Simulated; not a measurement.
Level of theory: r2SCAN-D4/def2-SVP. No frequencies were computed at this level; a stability line speaks of the orbitals, not of the geometry.

Input:
```yaml
crystal:
  periodic: [false, false, false]
  atoms:
    - { symbol: Sc, position_ang: [0.070202, -0.066123, 0.089527] }
    - { symbol: Cl, position_ang: [-0.450287, 1.684385, -1.19426] }
    - { symbol: Cl, position_ang: [0.670792, -1.860854, -1.094969] }
    - { symbol: O, position_ang: [0.012117, -0.039682, 1.859002] }
    - { symbol: H, position_ang: [-0.012756, -0.040662, 2.81647] }
basis:
  gaussian: { orbitals: def2-svp }
hamiltonian:
  xc: r2scan
  dispersion: d4
relax:
  max_steps: 150
```

Output:

```
WARN dft: RAYON_NUM_THREADS=2 ignored (pool sized by the plan → 2); use --threads N
Functional definition: r2SCAN
973 factors; their error is unknown
mean field evaluation 1: about -47793.1471 eV, gradient 6.0e1 eV
mean field evaluation 2: about -47654.6941 eV, gradient 2.2e2 eV
mean field evaluation 4: about -47798.2705 eV, gradient 2.1e1 eV
mean field evaluation 8: about -47799.6318 eV, gradient 2.4e-1 eV
mean field evaluation 16: about -47799.5976 eV, gradient 5.7e-5 eV
mean field -47799.59755763 eV, -1756.6028105121 hartree, gradient 5.7e-5 eV, S^2 0.000000; 0 other end points of the search recorded, 0 dependent functions left out
reference -47799.59760888 eV, -1756.6028123954 hartree; 32, 32 occupied and 54, 54 virtual orbitals, 973 factors
relax step   1: F+E_penalty+E_count = -47799.62540473 eV  Δ(F+E_penalty+E_count) = +0.000e0 eV  max|allowed force component| = 1.676e0 eV/Å  Δτ_max = 0.0000 Å  (28 SCF iters, accepted)
these checks for a lower state are left out or cut short: starts, cluster_reference, orbital_swaps, neighbouring_geometries, increment
973 factors; their error is unknown
mean field -47799.73386506 eV, -1756.6078197178 hartree, gradient 7.4e-6 eV, S^2 0.000000; 0 other end points of the search recorded, 0 dependent functions left out
reference -47799.73391677 eV, -1756.6078216179 hartree; 32, 32 occupied and 54, 54 virtual orbitals, 973 factors
relax step   2: F+E_penalty+E_count = -47799.76104678 eV  Δ(F+E_penalty+E_count) = -1.356e-1 eV  max|allowed force component| = 4.765e-1 eV/Å  Δτ_max = 0.1188 Å  (31 SCF iters, accepted)
these checks for a lower state are left out or cut short: starts, cluster_reference, orbital_swaps, neighbouring_geometries, increment
973 factors; their error is unknown
mean field -47799.74011712 eV, -1756.6080494764 hartree, gradient 1.7e-5 eV, S^2 0.000000; 0 other end points of the search recorded, 0 dependent functions left out
reference -47799.74016885 eV, -1756.6080513775 hartree; 32, 32 occupied and 54, 54 virtual orbitals, 973 factors
relax step   3: F+E_penalty+E_count = -47799.76723781 eV  Δ(F+E_penalty+E_count) = -6.191e-3 eV  max|allowed force component| = 2.284e-2 eV/Å  Δτ_max = 0.0503 Å  (31 SCF iters, accepted)
these checks for a lower state are left out or cut short: starts, cluster_reference, orbital_swaps, neighbouring_geometries, increment
973 factors; their error is unknown
mean field evaluation 32: about -47799.7730 eV, gradient 1.1e-1 eV
mean field -47799.74015431 eV, -1756.6080508433 hartree, gradient 8.1e-5 eV, S^2 0.000000; 0 other end points of the search recorded, 0 dependent functions left out
reference -47799.74020603 eV, -1756.6080527440 hartree; 32, 32 occupied and 54, 54 virtual orbitals, 973 factors
relax step   4: F+E_penalty+E_count = -47799.76728752 eV  Δ(F+E_penalty+E_count) = -4.972e-5 eV  max|allowed force component| = 5.335e-3 eV/Å  Δτ_max = 0.0019 Å  (22 SCF iters, accepted)
973 factors; their error is unknown
mean field -47799.74015431 eV, -1756.6080508433 hartree, gradient 8.1e-5 eV, S^2 0.000000; 1 other end points of the search recorded, 0 dependent functions left out
reference -47799.74020603 eV, -1756.6080527440 hartree; 32, 32 occupied and 54, 54 virtual orbitals, 973 factors
Total energy: -47799.76733924 eV, -1756.6090498713 hartree
Atom 0 at     0.072598    -0.069696     0.019134 Å, force    -0.000734     0.000656    -0.004237 eV/Å
Atom 1 at    -0.497071     1.828046    -1.140773 Å, force     0.000632    -0.001754     0.000784 eV/Å
Atom 2 at     0.714681    -2.003503    -1.038458 Å, force    -0.000412     0.001585     0.000406 eV/Å
Atom 3 at     0.012844    -0.039638     1.837110 Å, force     0.001497    -0.001860     0.005335 eV/Å
Atom 4 at    -0.012984    -0.038145     2.798757 Å, force    -0.000984     0.001372    -0.002289 eV/Å
Dipole moment:    -0.020140     0.005111     0.692026 e Å
```

Cost: roughly 26 core-seconds.
